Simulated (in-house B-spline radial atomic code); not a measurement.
Successive ionisation energies of berkelium; each step leads to the configuration of the next row (after the last: bare). Dirac energy differences include first-order Breit, QED and recoil terms. NIST's values go from ground level to ground level; the uncertainty of those that are theory runs from under 0.1 % in few-electron ions to several per cent in heavy many-electron ones. Computed with an all-electron radial atomic-structure program (B-spline basis): Dirac-Hartree-Fock, average of the configuration, finite nuclei.

```tsv
ion	configuration	ionisation energy (eV)	tabulated value (eV)	tabulated kind	computed minus tabulated (eV)	highest orbital	largest mean radius (bohr)
Bk89+	[He] 2s2 2p4	31075.1	29300	tabulated theory	1775	2p3/2	0.051111
Bk90+	[He] 2s2 2p3	?	?	tabulated theory	?	?	?
Bk91+	[He] 2s2 2p2	32088.0	35500	tabulated theory	-3412	2p3/2	0.050595
Bk92+	[He] 2s2 2p1	32600.4	36200	tabulated theory	-3600	2p3/2	0.050419
Bk93+	[He] 2s2	36953.0	37000	tabulated theory	-47	2s1/2	0.050244
Bk94+	[He] 2s1	?	?	tabulated theory	?	?	?
Bk95+	1s2	146907.3	146917	tabulated theory	-10	1s1/2	0.012537
Bk96+	1s1	149396.3	149398	tabulated theory	-2	1s1/2	0.012472
```

Q: Fill in the row of Bk90+.

A: ionisation energy (eV): 31579.6; tabulated value (eV): 29800; computed minus tabulated (eV): 1780; highest orbital: 2p3/2; largest mean radius (bohr): 0.050843.

Q: Fill in the row of Bk94+.

A: ionisation energy (eV): 37456.5; tabulated value (eV): 37457.6; computed minus tabulated (eV): -1; highest orbital: 2s1/2; largest mean radius (bohr): 0.050059.

Q: Where is the largest jump?

A: From Bk94+ to Bk95+, by a factor of 3.92 (37457 to 146910 eV); the highest orbital goes from 2s1/2 to 1s1/2.

Where a p, d or f electron is removed, the computed value is a mean over both j, so it misses the tabulated one by a part of the spin-orbit splitting; averaging over terms and missing correlation add to the gap, relatively most at low charge.

Timing: 8 timed runs behind this needed 0.11 to 0.43 s of wall time each (median 0.26 s), on one thread (processor not recorded).
